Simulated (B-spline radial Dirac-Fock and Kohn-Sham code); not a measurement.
**Two-hole binding energies of Lr³⁶⁺**

System: Lr³⁶⁺, configuration [Kr] 4d10 4f14 5s2 5p5.

These are calculated numbers from an atomic code on a B-spline grid; the model is relaxed Dirac-Fock hole states (ΔSCF) with Breit and QED corrections and a finite nucleus. U is the two-hole binding energy less the two single-hole energies, the effective repulsion of the holes after relaxation. Each two-hole energy is an average over J within one jj subconfiguration.

```
          holes  E(a) (eV)  E(b) (eV)  E(ab) (eV)  U (eV)
   1s⁻¹ 3p1/2⁻¹   154177.8     8677.9    163137.6   281.9
   1s⁻¹ 3p3/2⁻¹   154177.8     7060.3    161448.8   210.7
        2p3/2⁻²    23573.9    23573.9           ?       ?
   2s⁻¹ 3p1/2⁻¹    31308.8     8677.9     40197.7   211.0
   2p1/2⁻¹ 3s⁻¹    30320.9     9129.0     39651.6   201.7
   2s⁻¹ 3d3/2⁻¹    31308.8     6373.6     37882.9   200.6
2p1/2⁻¹ 3p3/2⁻¹    30320.9     7060.3     37570.2   188.9
2p3/2⁻¹ 3d5/2⁻¹    23573.9     6073.1     29832.8   185.8
        3p1/2⁻²     8677.9     8677.9     17521.1   165.3
3p1/2⁻¹ 3p3/2⁻¹     8677.9     7060.3     15878.6   140.4
        3p3/2⁻²     7060.3     7060.3     14254.2   133.6
3d3/2⁻¹ 3d5/2⁻¹     6373.6     6073.1     12601.0   154.3
        4d3/2⁻²     2334.1     2334.1      4739.8    71.6
        4f7/2⁻²     1800.4     1800.4      3675.0    74.2
```

Question: Give the missing two-hole energy and U.

Answer: E(ab) = 47546.1 eV and U = 398.3 eV.
